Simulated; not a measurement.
# One elementary step

Start structure (C2H8MgS, closed shell), relaxed at PBE0-D4/def2-TZVP:

Mg1  (-0.345, -0.074, 0.366)
C2  (0.411, 1.281, 1.779)
C3  (-1.348, -1.698, -0.510)
H4  (2.086, 1.179, -1.376)
S5  (0.877, 0.946, -1.912)
H6  (-0.022, 1.146, 2.776)
H7  (0.222, 2.324, 1.494)
H8  (1.498, 1.185, 1.898)
H9  (-2.008, -2.222, 0.189)
H10  (-1.971, -1.390, -1.358)
H11  (-0.648, -2.449, -0.898)
H12  (1.249, -0.227, -2.449)
(Å)

The step: C₂H₆Mg ([CH3][Mg][CH3]) + H₂S → CH₄MgS ([CH3][Mg][SH]) + CH₄; bonds formed: C2–H4; dative contacts that become bonds: Mg1–S5; bonds broken: Mg1–C2, H4–S5. Computed with an electronic-structure code (basis: def2-TZVPP and def2-QZVPP); correlated methods freeze the cores. The outer core shell of Li, Na, Mg and K is correlated. The def2 sets are not built for correlating such inner shells, so the correlated values are less sure here. Extrapolation: Hartree–Fock as exp(−7.88 √X), correlation as X^−2.97. Energies below are by CCSD(T) at an estimated basis limit (MP2 extrapolated from triple and quadruple zeta, plus CCSD(T) − MP2 in triple zeta).

(1) What are the electronic barrier and the energy of the step, from the start structure to the end structure? (Judge from chemistry; the value comes from the calculation.)

No T1 diagnostic of these runs exceeds 0.010.

Answers

(1) Computed: Barrier 9.83 kcal/mol; step energy -32.34 kcal/mol (downhill); reverse barrier, their difference, 42.18 kcal/mol. Barrier and step energy count from the start structure, the reverse barrier from the end structure.

The saddle point: One imaginary mode of 570i cm⁻¹.
```tsv
pair	start (Å)	saddle (Å)	end (Å)
Mg1–S5	2.78	2.60	2.31
C2–H4	3.57	1.74	1.09
Mg1–C2	2.10	2.18	3.00
H4–S5	1.34	1.50	3.50
```

Zero-point energy (harmonic, PBE0-D4): ZPE is 53.72 kcal/mol at the start and 52.72 kcal/mol at the saddle, so the barrier goes from 9.83 to 8.84 kcal/mol.

Labels in which every atom is bracketed show which atoms are joined, not bond orders.

For scale, one of the runs: CCSD(T)/def2-TZVPP, 248 basis functions, launched by `dft run in.yaml --threads 4 --pin off --events-out ev --progress --plain --max-ram 9574MiB`. Time: 110 s of wall clock on 4 CPU threads of a Oxide Virtual Turin-like; the host was shared. Peak host memory: 5.5 GiB.
